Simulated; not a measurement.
Consider the ligand exchange at the Si–C bond: `[SiH3]C=C([SiH3])[SiH3]` + `NC(Cl)=[Se]` → `[SiH3]NC(Cl)=[Se]` + `[SiH3]/C=C/[SiH3]`.

Program: an electronic-structure code. Geometries: PBE0-D4/def2-TZVP. ΔE: electronic, gas phase. CCSD(T)/CBS adds triple-zeta CCSD(T) − MP2 to the extrapolated MP2 energy (def2 sets, frozen cores). This one scheme is used for every species. DFT in def2-TZVPP. B3LYP here is the variant with VWN-RPA as its local correlation; programs differ in this. For Se outer-core shells are correlated without core-valence functions, which leaves a few kJ/mol of doubt a bond. Scalar relativity is left out up to krypton. One conformer a species, not always the lowest.

Question: Is it downhill or uphill in electronic energy at CCSD(T)/CBS, and by how much? (An estimate is asked.)

Answer: Computed: Downhill: ΔE = -55.6 kJ/mol.

Question: What do these levels give: PBE-D4, PBE0-D4, B3LYP-D4, ωB97X-V, ωB97M-V, PBE0, B3LYP, HF/def2-TZVPP, SCS-MP2/def2-TZVPP, CCSD(T)/def2-TZVPP, MP2/def2-QZVPP, CCSD/CBS(def2)? (Best estimate.)

Answer: Computed: PBE-D4 -43.7, PBE0-D4 -46.3, B3LYP-D4 -52.3, ωB97X-V -52.6, ωB97M-V -52.6, PBE0 -49.3, B3LYP -57.5, HF/def2-TZVPP -66.0, SCS-MP2/def2-TZVPP -60.6, CCSD(T)/def2-TZVPP -56.3, MP2/def2-QZVPP -58.2, CCSD/CBS(def2) -57.1 kJ/mol.

Largest T1 diagnostic among the species: 0.016.

The D4 term adds +5.2 kJ/mol with B3LYP and +3.0 kJ/mol with PBE0; it sums over pairs of atoms, weighted by their polarisabilities, and B3LYP, whose exchange is more repulsive, gets the larger term. In def2-TZVPP, CCSD(T) changes the Hartree–Fock value by +9.8 kJ/mol (the triples alone add +1.5 kJ/mol) and MP2 changes it by +7.6 kJ/mol.

Wall times of runs on species here (6 to 15 atoms): PBE0-D4/def2-TZVPP single point (4 runs), 2.3 to 5.5 s each on 2 to 4 threads, plus one NVIDIA H100 GPU for one of the runs; CCSD(T)/def2-QZVPP single point, 1.9 min on one NVIDIA H100 GPU, with 2 threads. They ran on various AMD EPYC and Arm Neoverse processors. The hosts and some GPUs were shared, and the program was a development build.
